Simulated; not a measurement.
Values are calculated unless marked as measured or tabulated.
All-electron atom: No III in [Rn] 5f13.75 7p0.25 (fractional occupations, a model configuration). Code: a radial shooting solver on a logarithmic mesh with Libxc functionals. Model: scalar-relativistic Kohn-Sham, LDA (Slater exchange, Perdew-Wang correlation), spin-unpolarised, spherical densities, point nucleus.

Local quantities along the radius. ELF = 1/(1 + alpha^2) is the electron localisation function; alpha = (tau - tau_W)/tau_unif compares the Pauli kinetic energy density with that of the uniform gas. tau is taken from the large components.

```
   r/bohr * ELF (the largest magnitude, 1, reaches the edge; | marks zero)
0.0004936 |                                                      *
0.0006798 |                                                      *
0.0009436 |                                                      *
 0.001299 |                                                      *
 0.001804 |                                                      *
 0.002484 |                                                      *
 0.003449 |                                                      *
 0.004749 |                                                     *
 0.006593 |                                                   *
 0.009079 |                                           *
   0.0125 |                        *
  0.01736 |                  *
   0.0239 |                             *
  0.03318 |                                        *
  0.04569 |                                 *
  0.06343 |                  *
  0.08735 |                               *
   0.1213 |                                    *
    0.167 |                 *
     0.23 |                                 *
   0.3192 |                                  *
   0.4396 |               *
   0.6103 |                                  *
   0.8405 |                            *
    1.167 |                         *
    1.607 |                           *
     2.23 |             *
    3.072 |*
     4.23 *
    5.872 |*
    8.087 *
```

On this mesh the ELF has minima near r = 0.017, 0.063, 0.17, 0.44, 0.99 bohr, which separate the shells, and maxima near 0.033 (0.75), 0.10 (0.69), 0.27 (0.71), 0.61 (0.63), 1.4 (0.52).

The calculation behind this took 0.25 s of wall time on one thread of Intel Xeon Platinum 8488C. The host was shared, so the time is rough.
